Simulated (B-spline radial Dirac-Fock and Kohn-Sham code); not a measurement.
## Compton profile of Lr⁷³⁺

System: Lr⁷³⁺ in the configuration [Ar] 3d10 4s2.

Input of the calculation (task.json; shells as n, l, electrons):

```json
{"items": [{
  "Z": 103,
  "q": 73,
  "cfg": [[1, 0, 2], [2, 0, 2], [2, 1, 6], [3, 0, 2], [3, 1, 6], [3, 2, 10], [4, 0, 2]],
  "A": 266,
  "rrms": 5.9465,
  "do": ["scatter"],
  "s": [0.0, 0.05, 0.1, 0.15, 0.2, 0.25, 0.3, 0.35, 0.4, 0.45, 0.5, 0.6, 0.7, 0.8, 0.9, 1.0, 1.1, 1.2, 1.4, 1.6, 1.8, 2.0, 2.5, 3.0, 3.5, 4.0, 5.0, 6.0],
  "pz": [0, 0.1, 0.2, 0.3, 0.4, 0.5, 0.6, 0.8, 1.0, 1.2, 1.4, 1.6, 1.8, 2.0, 2.5, 3.0, 4.0, 5.0, 7.0, 10.0, 15.0, 20.0, 30.0, 40.0, 60.0, 100.0],
  "hv_scatter": [1000, 5000, 10000, 30000, 50000, 100000, 200000, 500000]
}]}
```

Run with: `python xray_run.py task.json out`

Level of theory: the impulse approximation on Dirac-Fock densities; an atomic code on a B-spline grid. pz is in atomic units of momentum; subshell profiles are per electron, for a selection of subshells; open shells are spread over both j values by their weights.

```csv
pz,J total,J 2s1/2,J 3p3/2,J 3d3/2,J 4s1/2
0,0.7745,0.0222,0.0316,0.0203,0.0796
0.5,0.7727,0.0222,0.0316,0.0203,0.0788
0.6,0.7719,0.0222,0.0316,0.0203,0.0785
0.8,0.7699,0.0222,0.0316,0.0203,0.0777
1,0.7674,0.0222,0.0316,0.0203,0.0766
1.2,0.7644,0.0222,0.0316,0.0203,0.0753
1.4,0.7608,0.0222,0.0316,0.0203,0.0739
1.6,0.7568,0.0221,0.0316,0.0203,0.0722
1.8,0.7523,0.0221,0.0316,0.0203,0.0704
2,0.7475,0.0221,0.0316,0.0203,0.0684
2.5,0.7337,0.0220,0.0315,0.0203,0.0628
3,0.7182,0.0218,0.0315,0.0203,0.0567
4,0.6843,0.0215,0.0312,0.0203,0.0439
5,0.6501,0.0211,0.0308,0.0203,0.0321
7,0.5902,0.0201,0.0290,0.0202,0.0166
10,0.5199,0.0181,0.0240,0.0197,0.0112
15,0.3927,0.0140,0.0127,0.0172,0.00832
20,0.2701,0.00995,0.00496,0.0128,0.00271
30,0.1310,0.00404,0.00154,0.00497,0.00126
40,0.06886,0.00143,0.00142,0.00160,0.000673
60,0.02411,0.000519,0.000569,0.000177,6.62e-05
100,0.006339,0.000399,5.50e-05,5.64e-06,3.53e-05
```

J(0) = 0.7745. The 4s1/2 subshell gives the largest part, 21 %.

Mean momentum ⟨p⟩ by subshell (a.u.): 1s1/2 142, 2s1/2 50.2, 2p1/2 64.3, 2p3/2 47.4, 3s1/2 24.8, 3p1/2 29.3, 3p3/2 24.5, 3d3/2 29.1, 3d5/2 27.8, 4s1/2 15.5.
